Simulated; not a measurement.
Reactions of CH$_{7}$F$_{2}$NSi$_{2}$ (`CN([SiH2]F)[SiH2]F`).

Computed with an electronic-structure code on PBE0-D4/def2-TZVP structures; ΔE is electronic, products minus reactants. CCSD(T)/CBS adds triple-zeta CCSD(T) − MP2 to the extrapolated MP2 energy (def2 sets, frozen cores). This one scheme is used for every species. Functionals use def2-TZVPP. Elements past krypton have def2 core potentials. For Se, Sn outer-core shells are correlated without core-valence functions, which leaves a few kJ/mol of doubt a bond. Scalar relativity is left out up to krypton. One conformer a species, not always the lowest.

```json
{"reaction": "`CN([SiH2]F)[SiH2]F` + `O=CO` → `O=CO[SiH2]F` + `CN[SiH2]F`", "CCSD(T)/CBS(def2) (kJ/mol)": "-21"}
{"reaction": "`CN([SiH2]F)[SiH2]F` + `N=C=O` → `O=C=N[SiH2]F` + `CN[SiH2]F`", "CCSD(T)/CBS(def2) (kJ/mol)": "-28"}
{"reaction": "`CN([SiH2]F)[SiH2]F` + `[CH2]1[S][SnH2]1` → `F[SiH2][SnH]1[CH2][S]1` + `CN[SiH2]F`", "CCSD(T)/CBS(def2) (kJ/mol)": "42"}
{"reaction": "`CN([SiH2]F)[SiH2]F` + `CO[SiH](O)F` → `CO[SiH](F)O[SiH2]F` + `CN[SiH2]F`", "CCSD(T)/CBS(def2) (kJ/mol)": "-55"}
{"reaction": "`CN([SiH2]F)[SiH2]F` + `F[SiH]` → `CN([SiH3])[SiH2]F` + `F[Si]F`", "CCSD(T)/CBS(def2) (kJ/mol)": "?"}
{"reaction": "`CN([SiH2]F)[SiH2]F` + `B[Se][SiH2]Cl` → `B[Se][SiH2]F` + `CN([SiH2]F)[SiH2]Cl`", "CCSD(T)/CBS(def2) (kJ/mol)": "5"}
{"reaction": "`CN([SiH2]F)[SiH2]F` + `B[SiH2]N` → `B[SiH2]N[SiH2]F` + `CN[SiH2]F`", "CCSD(T)/CBS(def2) (kJ/mol)": "?"}
```

Question: Fill in the missing values. (Best estimate.)

Answer: The calculation gave: `CN([SiH2]F)[SiH2]F` + `F[SiH]` → `CN([SiH3])[SiH2]F` + `F[Si]F`: -60.6 kJ/mol; `CN([SiH2]F)[SiH2]F` + `B[SiH2]N` → `B[SiH2]N[SiH2]F` + `CN[SiH2]F`: -3.0 kJ/mol.

Largest T1 diagnostic: 0.018, for `N=C=O`.

Wall-clock times of runs on species here (3 to 13 atoms): PBE0-D4/def2-TZVPP single point (18 runs), 0.4 to 11 s each on 2 to 4 threads, plus one NVIDIA H100 GPU for 3 of the runs; PBE0-D4/def2-TZVP vibrational analysis (12 runs), 3.7 s to 3.2 min each on 2 to 4 threads. They ran on various AMD EPYC, Arm Neoverse and Intel Xeon processors (where recorded). Some hosts and some GPUs were shared with other jobs. The program was a development build.
